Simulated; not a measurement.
Results of a calculation; reference values are marked as such.
Species: Zr2+. Configuration: [Ar] 3d10 4s1 4p6 4d2 4f1 (not the ground configuration).

Code: a radial shooting solver on a logarithmic mesh with Libxc functionals. Model: Dirac Kohn-Sham, BLYP, spin-unpolarised, spherical densities, point nucleus; open shells fill j = l - 1/2 first.

Energy parts (Ry):
| part | energy |
|---|---|
| total | -7192.47183 |
| kinetic | 7433.15721 |
| electron-nucleus | -17288.35723 |
| Hartree | 2890.25419 |
| exchange-correlation | -227.52600 |

Orbitals (lengths in bohr, moments of r in powers of bohr; <r^-3> diverges for s and p1/2):
orbital  occ.  eigenvalue (Ry)     <r^2>      <r^4>   <r^-3>  small-component weight
1s1/2       2        -1311.812  0.001852  8.868e-06        -                2.12e-02
2s1/2       2        -183.4036   0.03111   0.001672        -                4.31e-03
2p1/2       2        -168.0785   0.02359   0.001120        -                4.31e-03
2p3/2       4        -161.7630   0.02498   0.001241     2036                4.18e-03
3s1/2       2        -31.64341    0.2409    0.09044        -                1.12e-03
3p1/2       2        -25.93857    0.2412    0.09586        -                1.07e-03
3p3/2       4        -24.93195    0.2522     0.1046    328.4                1.03e-03
3d3/2       4        -14.86665    0.2447     0.1184    46.57                9.18e-04
3d5/2       6        -14.68256    0.2484     0.1219    44.60                9.08e-04
4s1/2       1         -5.73577     1.606      3.880        -                2.47e-04
4p1/2       2         -4.16403     1.951      5.952        -                2.06e-04
4p3/2       4         -4.02300     2.034      6.470    46.18                1.99e-04
4d3/2       2         -1.75859     3.839      25.92    3.775                1.13e-04
4d5/2       0         -1.74403     3.890      26.60    3.610                1.12e-04
5s1/2       0         -1.45913     9.857      141.1        -                5.14e-05
5p1/2       0         -1.10011     13.44      265.1        -                3.94e-05
5p3/2       0         -1.07899     13.90      282.9    6.954                3.83e-05
4f5/2       1         -0.46085     29.97       1465  0.02898                1.22e-05
4f7/2       0         -0.46081     29.98       1465  0.02893                1.22e-05

The highest occupied level is 4f5/2 at -6.270 eV. The configuration is held as typed, so some empty levels lie below it. Summed over all electrons, <r^2> = 55.95 bohr^2, which gives a Langevin (diamagnetic) susceptibility term of -44.3 x 10^-6 cm^3/mol.

Cost: the run behind this took 0.19 s on one thread (processor not recorded).
